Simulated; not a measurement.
Reactions of `O=[CH][AlH][F]`.

Isolated molecules relaxed with PBE0-D4/def2-TZVP; ΔE leaves out vibrations. CCSD(T)/CBS adds triple-zeta CCSD(T) − MP2 to the extrapolated MP2 energy (def2 sets, frozen cores). This one scheme is used for every species. DFT in def2-TZVPP. One conformer a species, not always the lowest. Close contacts that the SMILES don't draw, and that count in the energies: Al···F 1.96 Å in `FC[S][AlH][F]`.

```json
{"reaction": "`O=[CH][AlH][F]` + `CCS` → `CCSC=O` + `[F][AlH2]`", "CCSD(T)/CBS(def2) (eV)": "-0.46"}
{"reaction": "`O=[CH][AlH][F]` + `OC[SiH2]O` → `O=CO[SiH2]CO` + `[F][AlH2]`", "CCSD(T)/CBS(def2) (eV)": "-0.52"}
{"reaction": "`O=[CH][AlH][F]` + H₂ → `[F][AlH2]` + `C=O`", "CCSD(T)/CBS(def2) (eV)": "?"}
{"reaction": "`O=[CH][AlH][F]` + CH₄ → `[CH3][AlH][CH]=O` + H–F", "CCSD(T)/CBS(def2) (eV)": "2.00"}
{"reaction": "`O=[CH][AlH][F]` + `N[SiH3]` → `[F][AlH][NH][SiH3]` + `C=O`", "CCSD(T)/CBS(def2) (eV)": "?"}
{"reaction": "`O=[CH][AlH][F]` + H₂O → `O=[CH][AlH][OH]` + H–F", "CCSD(T)/CBS(def2) (eV)": "?"}
{"reaction": "`O=[CH][AlH][F]` + H₂S → `[F][AlH][SH]` + `C=O`", "CCSD(T)/CBS(def2) (eV)": "-1.42"}
{"reaction": "`O=[CH][AlH][F]` + PH₃ → `[F][AlH][PH2]` + `C=O`", "CCSD(T)/CBS(def2) (eV)": "-0.71"}
{"reaction": "`O=[CH][AlH][F]` + NH₃ → `[NH2][AlH][CH]=O` + H–F", "CCSD(T)/CBS(def2) (eV)": "0.90"}
{"reaction": "`O=[CH][AlH][F]` + `FCS` → `FC[S][AlH][F]` + `C=O`", "CCSD(T)/CBS(def2) (eV)": "-1.56"}
```

Problem. Fill in the missing values. (Best estimate.)

Solution. Computed: `O=[CH][AlH][F]` + H₂ → `[F][AlH2]` + `C=O`: -0.39 eV; `O=[CH][AlH][F]` + `N[SiH3]` → `[F][AlH][NH][SiH3]` + `C=O`: -1.35 eV; `O=[CH][AlH][F]` + H₂O → `O=[CH][AlH][OH]` + H–F: +0.49 eV.

Largest T1 diagnostic: 0.015, for `O=[CH][AlH][OH]`.

Wall times of runs on species here (2 to 12 atoms): PBE0-D4/def2-TZVPP single point (23 runs), 0.05 to 4.7 s each; CCSD(T)/def2-TZVPP single point (23 runs), 0.1 s to 5.6 min each; PBE0-D4/def2-TZVP relaxation (23 runs), 0.15 to 42 s each; PBE0-D4/def2-TZVP vibrational analysis (22 runs), 0.15 s to 3 min each. They ran on 2 to 4 threads of various AMD EPYC, Arm Neoverse and Intel Xeon processors (where recorded). Some hosts were shared, so the times are rough. The program was a development build.
